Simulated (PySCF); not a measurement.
Isomers of [C6H8Cl]+ (charge +1), one GFN2-xTB conformer each. Single-point energies are computed at PBE0/def2-SVPD (PySCF, gas phase, no added dispersion term), electronic only.

Question: Rank them by PBE0/def2-SVPD energy, lowest first (kJ/mol).
A. `C[C+]1C=C(Cl)CC1`
B. `[Cl:1][C:2]1=[CH:3][CH+:4][CH2:5][CH2:6][CH2:7]1` (charge +1) with C2–C3–C4–C5 -7°, C3–C4–C5–C6 -18°, C4–C5–C6–C7 47°, C5–C6–C7–C2 -52°

Answer: A (0.0), B (41.0).

GFN2-xTB itself gives, in the same order: 0.0, 48.3. Both levels put the same isomer lowest.

Q: Which frontier levels and rotational constants go with these structures?

A: 
```tsv
SMILES	HOMO (eV, PBE0/def2-SVPD)	LUMO (eV)	A, B, C (MHz)
C[C+]1C=C(Cl)CC1	-13.40	-8.09	5508, 1299, 1072
ClC1=C[CH+]CCC1	-13.52	-8.65	4919, 1508, 1198
```

Time and hardware: of two timed runs behind this (TDDFT PBE0/def2-SVPD; inputs of 15 atoms), the shorter took 24 s of wall time and the longer 49 s, on one thread of Arm Neoverse N1 or Arm Neoverse V2. The hosts were shared with other jobs.
